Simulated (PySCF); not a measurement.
# Es⁸⁹⁺: ionisation energy

Es⁸⁹⁺ [Ne] (1S) → Es⁹⁰⁺ [He] 2s2 2p5 (2P), as a difference of total energies. Calculation: PySCF 2.14, in an even-tempered Gaussian basis (18 s from 82 bohr⁻², ratio 2.2; 13 p from 110 bohr⁻², ratio 2.2; 5 d from 400 bohr⁻², ratio 2.4; 5 f from 610 bohr⁻², ratio 2.4; 4 g from 910 bohr⁻², ratio 2.4); the spin-free X2C one-electron Hamiltonian (Gaussian nucleus). Correlated levels: nothing frozen; virtual orbitals above 40 to 60 times the deepest correlated orbital energy dropped. The calculations carry no spin-orbit coupling.

```
                 method  ionisation energy (eV)
                    UHF                 31286.6
                    LDA                 31275.7
                    PBE                 31279.4
                   PBE0                 31281.7
                 r2SCAN                 31288.6
              BHandHLYP                 31284.8
                   PW91                 31282.0
    MP2 (all electrons)                 31288.8
SCS-MP2 (all electrons)                 31288.6
```

Problem. How much does correlation contribute at MP2 (all electrons)?

Solution. 31288.8 − (31286.6) = 2.2 eV, measured against UHF.

A first-order spin-orbit estimate (lowest level to lowest level, LS coupling) adds -1614.9 eV.

For this ion Breit and QED terms and the two-electron picture change, all absent here, outweigh the differences among the correlated methods.

For comparison: 29700 ± 300 eV (theoretical estimate listed by NIST; NIST Atomic Spectra Database, ionization energies).
